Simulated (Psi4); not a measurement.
silver atom (Ag), doublet (core potentials on Ag).

Input for Psi4:
```
memory 2 GB

molecule mol {
0 2
Ag    0.000000    0.000000    0.000000
}

set {
  basis def2-sv(p)
  reference uks
}

energy('pbe0')
print_variables()
```

### Question
What does this run give for the <S^2>, total energy?

### Answer

The <S^2> comes out as 0.751 and the total energy comes out as -146.9303 Eh.

These values belong to the state on which the SCF converged, which isn't shown to be the lowest.
